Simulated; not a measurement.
Start from `O=[C](S)[AlH][OH]` and change one atom or group to get `NC(=O)S`.

PBE0-D4/def2-TZVP geometries, multiplicity 1. Each molecule was computed in one conformer, which needn't be the lowest.

| property | `O=[C](S)[AlH][OH]` |
| --- | --- |
| zero-point energy (PBE0-D4/def2-TZVP) / kJ/mol | 101.2 |
| size of the dipole moment (ωB97M-V/def2-TZVPP) / D | 2.64 |
| HOMO–LUMO gap (PBE/def2-TZVPP) / eV | 2.74 |
| ideal-gas entropy at 298 K and 1 bar (rigid rotor, harmonic PBE0-D4/def2-TZVP) / J/(mol·K) | 359 |
| HOMO–LUMO gap (ωB97M-V/def2-TZVPP) / eV | 8.98 |
| size of the dipole moment (B3LYP/def2-TZVPP) / D | 2.61 |

(1) What does the change do to each property? (An estimate is asked.)

Answers

(1) Computed: 
| property | `NC(=O)S` | shift |
| --- | --- | --- |
| zero-point energy (PBE0-D4/def2-TZVP) / kJ/mol | 119.7 | 18.5 |
| size of the dipole moment (ωB97M-V/def2-TZVPP) / D | 4.31 | 1.67 |
| HOMO–LUMO gap (PBE/def2-TZVPP) / eV | 5.40 | 2.66 |
| ideal-gas entropy at 298 K and 1 bar (rigid rotor, harmonic PBE0-D4/def2-TZVP) / J/(mol·K) | 296 | -63 |
| HOMO–LUMO gap (ωB97M-V/def2-TZVPP) / eV | 11.65 | 2.67 |
| size of the dipole moment (B3LYP/def2-TZVPP) / D | 4.30 | 1.69 |

With PBE0 the HOMO falls by 0.81 eV and the LUMO rises by 1.96 eV, so the gap widens by about 2.77 eV. PBE moves the HOMO by -0.79 eV and ωB97M-V by -0.87 eV. The zero-point energy changes by 18.5 kJ/mol with -3 modes. Dipoles are sizes alone; their direction can turn. Modes under 60 cm⁻¹, often nearly free rotors, make the harmonic entropy too high.

B3LYP here is the variant with VWN-RPA as its local correlation; programs differ in this.

Positive LUMOs are unbound, so they and the gaps depend on the basis.

Wall times of runs on species here (7 to 8 atoms): PBE0-D4/def2-TZVPP single point (2 runs), 2.1 to 4 s each; B97M-V/def2-TZVPP single point (2 runs), 6.5 to 12 s each; wB97M-V/def2-TZVPP single point (2 runs), 7 to 18 s each; PBE0-D4/def2-TZVP relaxation (2 runs), 20 to 48 s each; PBE0-D4/def2-TZVP vibrational analysis (2 runs), 62 s to 2.7 min each. They ran on 2 threads of Arm Neoverse V1 or Arm Neoverse V2. The hosts were shared with other jobs. The program was a development build.
